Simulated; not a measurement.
Reactions of C3H8BCl (`CBC(C)Cl`).

Computed with an electronic-structure code on PBE0-D4/def2-TZVP structures; ΔE is electronic, products minus reactants. CCSD(T)/CBS is the MP2 limit (def2-TZVPP, def2-QZVPP) plus CCSD(T) − MP2 in def2-TZVPP, frozen cores. This one scheme is used for every species, atoms too. Functionals use def2-TZVPP. Open shells (•) are unrestricted, without spin–orbit coupling. Spin–orbit coupling would lower the free atoms: a little for B, C, Cl. For Ge outer-core shells are correlated without core-valence functions, so the limit isn't a true one: a few kJ/mol of doubt a bond, and 10 to 20 or more in all where bonds break to atoms. Scalar relativity is left out up to krypton. Each species was taken in one conformer, which may not be the lowest. Close contacts that the SMILES don't draw, and that count in the energies: Cl···B 2.30 Å in `CBC(C)Cl`; S···B 2.13 Å in `CB[SiH](O)S`; Cl···B 2.13 Å in `BC(C)Cl`; Cl···B 2.09 Å in `BC(C)(C)Cl`.

```json
{"reaction": "`CBC(C)Cl` + `O[SiH](F)S` → `CB[SiH](O)S` + `CC(F)Cl`", "CCSD/CBS(def2) (kJ/mol)": "271", "ωB97X-V (kJ/mol)": "250", "CCSD(T)/CBS(def2) (kJ/mol)": "263"}
{"reaction": "`CBC(C)Cl` + `OBCF` → `CBCBO` + `CC(F)Cl`", "CCSD/CBS(def2) (kJ/mol)": "-45", "ωB97X-V (kJ/mol)": "-47", "CCSD(T)/CBS(def2) (kJ/mol)": "-44"}
{"reaction": "`CBC(C)Cl` → `BC(C)Cl` + `[CH2]` (triplet)", "CCSD/CBS(def2) (kJ/mol)": "471", "ωB97X-V (kJ/mol)": "491", "CCSD(T)/CBS(def2) (kJ/mol)": "481"}
{"reaction": "`CBC(C)Cl` → `BC(C)(C)Cl`", "CCSD/CBS(def2) (kJ/mol)": "33", "ωB97X-V (kJ/mol)": "31", "CCSD(T)/CBS(def2) (kJ/mol)": "30"}
{"reaction": "`CBC(C)Cl` + NH₃ → `CBC(C)N` + HCl", "CCSD/CBS(def2) (kJ/mol)": "26", "ωB97X-V (kJ/mol)": "25", "CCSD(T)/CBS(def2) (kJ/mol)": "31"}
{"reaction": "`CBC(C)Cl` → `CB(C)CCl`", "CCSD/CBS(def2) (kJ/mol)": "-42", "ωB97X-V (kJ/mol)": "-41", "CCSD(T)/CBS(def2) (kJ/mol)": "-40"}
{"reaction": "`CBC(C)Cl` + H₂S → `CC(Cl)BS` + CH₄", "CCSD/CBS(def2) (kJ/mol)": "-85", "ωB97X-V (kJ/mol)": "-86", "CCSD(T)/CBS(def2) (kJ/mol)": "-87"}
{"reaction": "`CBC(C)Cl` + H₂ → `BC(C)Cl` + CH₄", "CCSD/CBS(def2) (kJ/mol)": "-24", "ωB97X-V (kJ/mol)": "-24", "CCSD(T)/CBS(def2) (kJ/mol)": "-22"}
{"reaction": "`CBC(C)Cl` + `[SH][GeH3]` → `CB[S][GeH3]` + `CCCl`", "CCSD/CBS(def2) (kJ/mol)": "-89", "ωB97X-V (kJ/mol)": "-87", "CCSD(T)/CBS(def2) (kJ/mol)": "-88"}
{"reaction": "`CBC(C)Cl` → B• + 3 C• + Cl• + 8 H•", "CCSD/CBS(def2) (kJ/mol)": "4826", "ωB97X-V (kJ/mol)": "4904", "CCSD(T)/CBS(def2) (kJ/mol)": "4887"}
```

Largest T1 diagnostic: 0.014, for B•.

Wall times of runs on species here (2 to 15 atoms): PBE0-D4/def2-TZVPP single point (20 runs), 0.05 to 6 s each on 2 to 4 threads; CCSD(T)/def2-QZVPP single point (6 runs), 0.15 to 10 s each on 2 threads; wB97X-V/def2-TZVPP single point (20 runs), 0.15 to 17 s each on 2 to 4 threads; PBE0-D4/def2-TZVP vibrational analysis (12 runs), 0.15 s to 4.3 min each on 2 threads; MP2/def2-QZVPP single point (14 runs), 7.5 to 48 s each on 2 to 4 threads; CCSD(T)/def2-TZVPP single point (20 runs), 0.1 s to 15 min each on 2 to 4 threads. They ran on various AMD EPYC, Arm Neoverse and Intel Xeon processors (where recorded). Some hosts were shared, so the times are rough. The program was a development build.
